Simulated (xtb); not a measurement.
C₂H₆Cl₂Sn (SMILES [CH3][Sn]([CH3])([Cl])[Cl]), singlet, at a GFN2-xTB geometry (such geometries of metal compounds can be far from the true shape).

Here is a job for xtb.
```
$ xtb mol.xyz --gfn 2 --grad --json

# file mol.xyz
11

C      1.80274258    -1.51892946     0.13022470
Sn    -0.01552912    -0.26777656    -0.05001192
C     -1.95844921    -1.15908069    -0.62853208
Cl     0.45401961     1.44019862    -1.56676734
Cl    -0.32257777     0.82263295     1.98839743
H      1.64728004    -2.25891613     0.90564891
H      2.63055354    -0.87076108     0.39427872
H      1.99607754    -2.00130122    -0.82002828
H     -2.68555220    -0.35840678    -0.70224067
H     -2.26178223    -1.86871977     0.13139445
H     -1.85039202    -1.65314243    -1.58632442
```

Question: Predict the total energy from GFN2-xTB (xtb).

Answer: -18.5910 Eh

Question: Give the HOMO-LUMO gap at the level GFN2-xTB.

Answer: 3.45 eV

Question: Give the partial charges in atom order at the level GFN2-xTB.

Answer: C1 -0.15, Sn2 0.35, C3 -0.15, Cl4 -0.23, Cl5 -0.23, H6 0.07, H7 0.07, H8 0.07, H9 0.07, H10 0.07, H11 0.07
